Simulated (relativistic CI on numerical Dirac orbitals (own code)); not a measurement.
Calculated at this level of theory: Dirac-Coulomb-Breit CI, orbitals from a KLI potential per configuration, model QED, unscaled Slater integrals (own radial code, finite nucleus).

The strongest absorption lines from the ground level of an ion, among the configurations computed and to levels below about 826 eV (vacuum wavelength in Å, gf): 29.164 (0.0014), 39.227 (3.3), 46.997 (1.2).

Question: Which ion is it?
A. Rf42+
B. Rf38+
C. Ds46+
D. Rf40+

Answer: D. Rf40+ has 64 electrons and the ground level 4f14 5s2 5p2 3P_0; the strongest line goes to 4f14 5s2 5p 5d 3D°_1. The pattern of lines fixes the number of electrons, and along that sequence the line energies rise steadily with the charge (about as its square where n changes within one kind of shell, about linearly where n is kept but much faster in heavy ions where fine structure, which grows about as Z⁴, sets the gap, and irregularly where shells cross), which fixes Z. Configurations outside the model, such as inner-shell arrays, can give stronger lines. At this charge energies of transitions that change n are usually good to better than 1 %, and those within a shell (Δn = 0) to a few per cent.

LS names give the leading component of a level, which can be under half, so a name can repeat, a term be missing and a line seem to break the LS rules.

Timing: the calculation behind this took 1.5 s on one thread (processor not recorded).
